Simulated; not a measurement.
Someone proposes this structure and relaxes it. Mo(O)F4, multiplicity 3.

```xyz
6

Mo     0.0606    -0.0614     0.0440
O      1.1994    -0.6286     1.1151
F     -1.0891     0.6151    -1.0538
F      0.0308     1.5647     0.8048
F      1.0201    -0.3004    -1.4054
F     -1.2218    -1.1893     0.4952
```
Charge 0, spin multiplicity 3.

The numbers are results of PBE0/def2-TZVP with def2 ECPs, unrestricted, not measurements.

After 16 energy evaluations the energy has fallen by 262.2 kJ/mol and the intended bonds are there, in a shape that is five-coordinate with largest angles of 154° and 121°, trans F/F. The end point (Cs): minimum.

Final distances Mo1–O2 1.850 Å, Mo1–F3 1.833 Å, Mo1–F4 1.858 Å, Mo1–F5 1.858 Å, Mo1–F6 1.795 Å; angles at Mo1 80, 80, 88, 88, 102, 102, 119, 121, 121, 154°.

At this level the state lies 214.5 kJ/mol above the end found at multiplicity 1. That singlet end is a C3v trigonal bipyramid with O axial, not the C4v square pyramid known for gas-phase MoOF4, so this is not the gap to the ground-state structure. At the end point <S²> = 2.01. Spin–orbit coupling is left out, which matters for heavy atoms. Bonds are judged by distance (1.2 times the sum of covalent radii, 1.32 for bridging hydrogen, 1.5 where pieces are held stiffly; atoms across a flat four-ring of two O, N, S or halogen bridges, and doubly bridged s-block atoms, are not joined).
